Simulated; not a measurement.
Mo(C6H5CCH)(CO)3 (C₁₁H₆MoO₃), relaxed as a triplet with UKS PBE-D4/def2-SVP, starting from the PBE-D4/def2-SVP geometry of the neutral singlet. Force threshold 0.03 eV/Å.

In the def2 sets Mo takes a core potential; there is no spin–orbit coupling. At PBE-D4/def2-SVP a singlet of charge 0 lies 2.10 eV below the triplet, each at its own geometry.

Start:

```
atom   x (Å)   y (Å)   z (Å)
 Mo1  -0.375   0.831  -0.232
  C2   0.283  -1.408   0.234
  C3  -0.449  -2.615   0.026
  C4  -1.052  -3.670  -0.130
  C5   1.140  -0.875  -0.783
  C6   1.912   0.310  -0.546
  C7   1.784   1.003   0.684
  C8   0.922   0.494   1.714
  C9   0.159  -0.676   1.482
 H10  -1.601  -4.590  -0.276
 H11   1.214  -1.399  -1.745
 H12   2.567   0.699  -1.336
 H13   2.347   1.932   0.853
 H14   0.822   1.033   2.665
 H15  -0.523  -1.057   2.253
 C16  -0.784   1.163  -2.134
 O17  -1.003   1.338  -3.268
 C18  -0.716   2.749   0.067
 O19  -0.891   3.888   0.262
 C20  -2.310   0.531   0.022
 O21  -3.446   0.320   0.187
```

```json
{"step": "1", "energy (eV)": "-19468.3678", "largest force component (eV/Å)": "2.400", "SCF passes": "33"}
{"step": "2", "energy (eV)": "-19468.6086", "largest force component (eV/Å)": "1.172", "SCF passes": "39"}
{"step": "3", "energy (eV)": "-19468.6552", "largest force component (eV/Å)": "0.273", "SCF passes": "31"}
{"step": "4", "energy (eV)": "-19468.6809", "largest force component (eV/Å)": "0.404", "SCF passes": "37"}
{"step": "5", "energy (eV)": "-19468.6916", "largest force component (eV/Å)": "0.343", "SCF passes": "31"}
{"step": "6 (rejected)", "energy (eV)": "-19468.6440", "largest force component (eV/Å)": "1.605", "SCF passes": "32"}
{"step": "7", "energy (eV)": "-19468.6978", "largest force component (eV/Å)": "0.103", "SCF passes": "30"}
{"step": "8", "energy (eV)": "-19468.6995", "largest force component (eV/Å)": "0.120", "SCF passes": "30"}
{"step": "9", "energy (eV)": "-19468.7015", "largest force component (eV/Å)": "0.103", "SCF passes": "31"}
{"step": "10", "energy (eV)": "-19468.7035", "largest force component (eV/Å)": "0.126", "SCF passes": "31"}
{"step": "11", "energy (eV)": "-19468.7052", "largest force component (eV/Å)": "0.152", "SCF passes": "30"}
{"step": "14", "energy (eV)": "-19468.7086", "largest force component (eV/Å)": "0.108", "SCF passes": "32"}
{"step": "17", "energy (eV)": "-19468.7102", "largest force component (eV/Å)": "0.101", "SCF passes": "31"}
{"step": "20 (rejected)", "energy (eV)": "-19468.7108", "largest force component (eV/Å)": "0.155", "SCF passes": "31"}
{"step": "23", "energy (eV)": "-19468.7124", "largest force component (eV/Å)": "0.071", "SCF passes": "32"}
{"step": "26 (rejected)", "energy (eV)": "-19468.7128", "largest force component (eV/Å)": "0.177", "SCF passes": "40"}
{"step": "29 (rejected)", "energy (eV)": "-19468.7136", "largest force component (eV/Å)": "0.252", "SCF passes": "32"}
{"step": "32", "energy (eV)": "-19468.7161", "largest force component (eV/Å)": "0.135", "SCF passes": "32"}
{"step": "35", "energy (eV)": "-19468.7185", "largest force component (eV/Å)": "0.250", "SCF passes": "32"}
{"step": "38", "energy (eV)": "-19468.7262", "largest force component (eV/Å)": "0.520", "SCF passes": "39"}
{"step": "41", "energy (eV)": "-19468.7436", "largest force component (eV/Å)": "0.212", "SCF passes": "38"}
{"step": "44", "energy (eV)": "-19468.7505", "largest force component (eV/Å)": "0.070", "SCF passes": "32"}
{"step": "46", "energy (eV)": "-19468.7515", "largest force component (eV/Å)": "0.016", "SCF passes": "30"}
```

Force components are those of the run's own axes.

End:

Cartesian coordinates in Å:
```
Mo -0.373 0.972 -0.482
C 0.285 -1.579 0.410
C -0.390 -2.789 0.591
C -1.010 -3.847 0.748
C 0.899 -1.204 -0.844
C 1.726 -0.064 -0.957
C 1.873 0.854 0.149
C 1.113 0.609 1.329
C 0.209 -0.482 1.392
H -1.531 -4.782 0.896
H 0.802 -1.883 -1.705
H 2.241 0.144 -1.906
H 2.569 1.701 0.090
H 1.159 1.328 2.161
H -0.414 -0.614 2.287
C -0.186 2.580 -1.632
O -0.099 3.579 -2.232
C -1.395 2.245 0.611
O -1.988 2.999 1.276
C -2.210 0.295 -0.947
O -3.281 -0.061 -1.233
```

By distances, no bond broke or formed. The bond that changes most is Mo1–C2, from 2.38 to 2.78 Å (atoms count from 1).

No frequencies were taken in this run, so the end may be a saddle point.

Hardware: 2 threads of AMD EPYC 7R13 on a shared host and a share (18 GiB) of an NVIDIA H100 80GB HBM3. Wall time 1.9 min, peak host memory 0.93 GiB.
